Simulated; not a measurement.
Born–Oppenheimer molecular dynamics of AlClH6SSi2 (11 atoms, charge 0, multiplicity 1). It starts from a relaxed structure.

The calculation used RKS B3LYP/STO-3G.

```yaml
ensemble: NVE (velocity Verlet)
time_step: 2.5 fs
steps_asked: 40
starting_velocities_drawn_for: 300 K
seed: 332603
```

First frame:

```xyz
11
Properties=species:S:1:pos:R:3
Al -1.509 0.968 0.392
Si -0.120 -0.909 0.553
S 1.227 -1.286 2.173
Si 0.992 -0.297 -1.374
Cl -0.302 1.490 -1.633
H -1.160 2.122 1.282
H -2.902 0.731 -0.108
H -0.631 -2.229 0.232
H 1.332 0.019 2.543
H 2.316 0.299 -1.387
H 0.822 -0.966 -2.652
```

Q: What does the run give?

A: The run went to its last step.

```json
{
  "steps done": "40",
  "time covered": "100 fs",
  "mean temperature over the second half": "147 K",
  "spread of the potential energy over the second half": "3.3 meV per atom",
  "mean potential energy of the second half above the start": "17.2 meV per atom"
}
```

The conserved energy stayed within 1.8 meV per atom of its start (net change 0.94 meV per atom), so the integration is sound. Over the second half the temperature averaged 0.49 of the 300 K drawn at the start: a run that starts near a minimum puts about half its kinetic energy into the potential. A step of 2.5 fs is long for free X–H stretches (periods near 10 fs) and can bias their spread and the temperature. A run of 0.1 ps of so small a system gives no equilibrium averages. Limits of this set-up: minimal basis.

Q: What happens to the structure?

A: The same pairs are bonded in the first frame and the last. Pairs count as bonded within 1.25 times the sum of covalent radii (0.12 Å more for H–H). The details hang on the random start.

Q: How do temperature and energy run in time?

A: 
```
time (fs)  T (K)  potential energy less start (eV)  conserved less start (meV/atom)
        0    300                             0.000                             0.00
        5    226                             0.092                             0.56
       10    120                             0.226                             1.50
       15    121                             0.226                             1.60
       20    165                             0.168                             1.00
       25    165                             0.163                             0.53
       30    151                             0.178                             0.49
       35    135                             0.202                             0.91
       40    111                             0.234                             1.28
       45     91                             0.256                             1.18
       50    101                             0.243                             1.00
       55    129                             0.209                             0.95
       60    154                             0.183                             1.14
       65    186                             0.142                             0.86
       70    156                             0.176                             0.81
       75    110                             0.234                             1.17
       80    124                             0.221                             1.50
       85    170                             0.168                             1.50
       90    193                             0.135                             0.95
       95    156                             0.176                             0.78
      100    120                             0.220                             0.94
```

The run took 99 s on 1 thread of Arm Neoverse V1, with other jobs on the host, peak memory 0.11 GiB.
